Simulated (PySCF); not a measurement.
**A ladder of Hamiltonians for Cn¹⁰²⁺ (copernicium, charge +102)**

Occupied: 1s1/2, 2s1/2, 2p1/2, 2p3/2. Hartree-Fock calculated with PySCF 2.14 in an uncontracted even-tempered set (15 s from 39 bohr⁻², ratio 2.7; 14 p from 47 bohr⁻², ratio 2.7), Gaussian nucleus throughout. NR is non-relativistic, sf-X2C the spin-free one-electron X2C Hamiltonian, X2C adds the bare one-electron spin-orbit term, X2C-SNSO screens it by Boettger's factors, DC is four-component Dirac-Coulomb, and the Gaunt and Breit terms are added at first order (total energies over the DC spinors, levels after relaxing the spinors in that mean field). QED terms are absent. Levels marked empty are virtual spinors of this ion.

| level (eV) | NR | sf-X2C | X2C | X2C-SNSO |
| --- | --- | --- | --- | --- |
| 1s1/2 | -163408.1 | -204771.9 | -204527.6 | -204538.7 |
| 2s1/2 | -38389.2 | -51030.5 | -50966.8 | -50969.6 |
| 2p1/2 | -37799.5 | -41433.6 | -50327.9 | -50071.7 |
| 2p3/2 | -37799.5 | -41433.6 | -38942.4 | -38981.9 |
| 3s1/2 (empty) | -16356.8 | -20405.7 | -20393.7 | -20394.2 |
| 3p1/2 (empty) | -16171.0 | -17698.5 | -20148.5 | -20081.0 |
| 3p3/2 (empty) | -16171.0 | -17698.5 | -16973.5 | -16985.1 |

**Question.** Where do the four-component calculations put these levels?

**Answer.** 1s1/2: DC -204984.0, DC+Gaunt -203981.2, DC+Breit -204039.3; 2s1/2: DC -51059.8, DC+Gaunt -50926.7, DC+Breit -50938.6; 2p1/2: DC -50193.7, DC+Gaunt -49965.6, DC+Breit -49981.3; 2p3/2: DC -39024.3, DC+Gaunt -38911.0, DC+Breit -38928.2; 3s1/2 (empty): DC -20416.1, DC+Gaunt -20379.7, DC+Breit -20384.5; 3p1/2 (empty): DC -20113.8, DC+Gaunt -20055.4, DC+Breit -20061.5; 3p3/2 (empty): DC -16994.6, DC+Gaunt -16964.4, DC+Breit -16970.6 (eV).

```csv
Hamiltonian,E (hartree),E − E(DC) (hartree),CPU seconds
NR,-24117.4892,5363.1494,0.29
sf-X2C,-29163.2573,317.3812,0.23
X2C,-29458.7265,21.9121,0.23
X2C-SNSO,-29445.3640,35.2746,0.23
DC,-29480.6386,0.0000,10
DC+Gaunt,-29419.9947,60.6439,17
DC+Breit,-29424.6589,55.9797,46
```

Weight of the small component: 1s1/2 0.206, 2s1/2 0.0517, 2p1/2 0.0522, 2p3/2 0.0400, 3s1/2 0.0204, 3p1/2 0.0204, 3p3/2 0.0171.

The whole ladder took 77 s of wall time on 1 thread of Neoverse-V1 (shared host), launched as `OMP_NUM_THREADS=1 python relrun3.py TASK.json OUT` (a driver that calls PySCF for each Hamiltonian).

Dirac-Coulomb iterations, started from the X2C spinors:

```
with_ssss True, with_gaunt False, with_breit False
light speed = 137.03599967994
init E= -28965.3365141596
cycle= 1 E= -29480.6150412127  delta_E= -515  |g|= 14.6  |ddm|= 0.25
cycle= 2 E= -29480.6385856557  delta_E= -0.0235  |g|= 0.185  |ddm|= 0.00689
cycle= 3 E= -29480.6385964209  delta_E= -1.08e-05  |g|= 0.00305  |ddm|= 0.000216
cycle= 4 E= -29480.6385964245  delta_E= -3.55e-09  |g|= 2.55e-05  |ddm|= 3.16e-06
```
